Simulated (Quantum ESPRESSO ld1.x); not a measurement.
ld1.x (Quantum ESPRESSO 7.5) input

```
 &input
    atom='In',
    iswitch=1,
    rel=1,
    lsd=1,
    dft='PZ',
    config='[He] 2s2',
    prefix='ld1',
    max_out_wfc=37,
    file_charge='ld1.rho',
 /
```

Standard output:

```
     Program LD1 v.7.5 starts

     --------------------------- All-electron run ----------------------------

     scalar relativistic calculation

     atomic number is 49.00
     dft =PZ   lsd =1 sic =0 latt =0  beta=0.20 tr2=1.0E-14
     Exchange-correlation= PZ
                           (   1   1   0   0   0   0   0)
     mesh =2063 r(mesh) =  99.90100 a.u. xmin = -8.00 dx = 0.00800
     1 Ry =  13.60569312 eV, c = 137.03599908

     n l     nl                  e(Ry)          e(Ha)          e(eV)
     1 0     1S 1( 1.00)     -2351.5486     -1175.7743    -31994.4487
     2 0     2S 1( 1.00)      -564.2359      -282.1179     -7676.8201
     1 0     1S 2( 1.00)     -2351.5486     -1175.7743    -31994.4487
     2 0     2S 2( 1.00)      -564.2359      -282.1179     -7676.8201

     final scf error:  4.4E-17 reached in  12 iterations

     Etot =   -6048.302018 Ry,   -3024.151009 Ha,  -82291.341170 eV
     Total magnetization:    0.00 Bohr mag.

     Ekin =    6449.148890 Ry,    3224.574445 Ha,   87745.140698 eV
     Encl =  -12664.566456 Ry,   -6332.283228 Ha, -172310.204737 eV
     Eh   =     241.133585 Ry,     120.566793 Ha,    3280.789561 eV
     Exc  =     -74.018037 Ry,     -37.009018 Ha,   -1007.066692 eV

     normalization and overlap integrals

     s(1S/1S) =  1.000000  <r> =   0.0296  <r2> =    0.0012  r(max) =   0.0191
     s(1S/2S) = -0.013484
     s(2S/2S) =  1.000000  <r> =   0.1210  <r2> =    0.0172  r(max) =   0.1044
     s(1S/1S) =  1.000000  <r> =   0.0296  <r2> =    0.0012  r(max) =   0.0191
     s(1S/2S) = -0.013484
     s(2S/2S) =  1.000000  <r> =   0.1210  <r2> =    0.0172  r(max) =   0.1044

     ------------------------ End of All-electron run ------------------------
```

Run on one thread of a shared host, so times are rough (Intel(R) Xeon(R) Processor @ 2.60GHz): 0.26 s of CPU time, 0.91 s wall, 12 iterations on 2063 mesh points.
